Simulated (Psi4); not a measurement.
Cl$_{2}$Sn, singlet, at a GFN2-xTB geometry (such geometries of metal compounds can be far from the true shape) (core potentials on Sn).

The Psi4 input:
```
memory 2 GB

molecule mol {
0 1
Sn    0.010277   -0.010204    0.621629
Cl    1.125952    1.426396   -0.909856
Cl   -1.156178   -1.396384   -0.918465
}

set {
  basis def2-svp
  reference rks
}

energy('r2scan')
print_variables()
```

Task: What number of basis functions does R2SCAN/def2-SVP (Psi4) give?

Result: 62

Task: What dipole moment does R2SCAN/def2-SVP give?

Result: 3.08 D

Task: Predict the nuclear repulsion energy from R2SCAN/def2-SVP.

Result: 208.5968 Eh

Task: Predict the total energy from R2SCAN/def2-SVP.

Result: -1134.5433 Eh
